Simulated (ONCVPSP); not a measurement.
Before and after: ONCV potential for californium (Cf)

```
Element                 : californium
Generator               : ONCVPSP 4.0.1
Type                    : optimised norm-conserving Vanderbilt (ONCV)
Functional              : PBE
Relativity              : scalar-relativistic
Frozen core             : [Xe] 4f14 5d10
Valence charge          : 20
Reference configuration : 5f10 6s2 6p6 7s2
Partial waves           : 6s+7s: rc 2.40 bohr, ncon 4, nbas 7, qcut 4.9 1/bohr, 2 projectors; 6p: rc 2.40 bohr, ncon 3, nbas 7, qcut 5.2 1/bohr, 1 projector; d scattering state at 0.33 Ha: rc 2.55 bohr, ncon 5, nbas 9, qcut 3.7 1/bohr, 2 projectors, debl 0.8 Ha; 5f: rc 1.15 bohr, ncon 4, nbas 9, qcut 10.8 1/bohr, local
Local potential         : the f channel
Core correction         : Teter function, fcfact 4.25, rcfact 1.15
```

In the d channel the program set the typed energies aside and used 0.050, 0.850 Ha.

Change: core correction Teter function, fcfact 4.25, rcfact 1.66.

Cutoffs: the cutoffs (Ha) at which the residual kinetic energy of the hardest occupied pseudo-wave falls to 1 and 0.1 mHa per electron; they do not see the model core or the augmentation charge, which bear on the density cutoff. Errors are all-electron minus pseudo energies relative to the spin-unpolarised reference configuration.

Task: How do hardness, ghosts and transferability respond?

Result: The potential gets neither clearly harder nor softer (79 Ha and 246 Ha → 79 Ha and 246 Ha); both files keep a bound ghost (p, s); of the 4 tests that both files solve, the error grows in 2 and shrinks in 1 by more than 15 % and 0.3 meV (median size 8.6 → 11.0 meV). A model core, the more so a compact one, raises the density cutoff, which this test does not measure.

| quantity | base | changed |
| --- | --- | --- |
| cutoff, loose | 79 Ha | 79 Ha |
| cutoff, tight | 246 Ha | 246 Ha |
| bound ghosts | s, p | s, p |
| GHOST(+) flags under 300 eV | d at 50.6 eV | d at 50.6 eV |
| error for 5f10 6s2 6p6 7s1, meV [ΔE 6.59 eV] | -4.8 | -5.7 |
| error for 5f10 6s2 6p6 7s0, meV [ΔE 18.92 eV] | -12 | -20 |
| error for 5f9 6s2 6p6 7s0, meV [ΔE 44.42 eV] | +48 | +16 |
| error for 5f10 6s2 6p6 7s1.5, meV [ΔE 2.62 eV] | -2.0 | -2.1 |
| s: phases at 2.44 bohr within 0.05 rad from the reference energy up to (Ha; the scan ends near 5) | 3.1 | 3.1 |
| p: phases at 2.44 bohr within 0.05 rad from the reference energy up to (Ha; the scan ends near 5) | 0.5 | 0.5 |
| d: phases at 2.59 bohr within 0.05 rad from the reference energy up to (Ha; the scan ends near 5) | 1.8 | 1.8 |
| f: phases at 1.17 bohr within 0.05 rad from the reference energy up to (Ha; the scan ends near 5) | to the end of the scan | to the end of the scan |
| rms error of d²Exc/dni dnj with the model core, mHa | 2.40 | 2.95 |

 A true bound ghost makes a file unfit for plane-wave use even where its test errors are small: the radial tests pick states by their node count and pass the ghost by.

Of two timed runs behind this, the shorter needed 6.2 s of wall time and the longer 6.4 s, on one thread (processor not recorded).
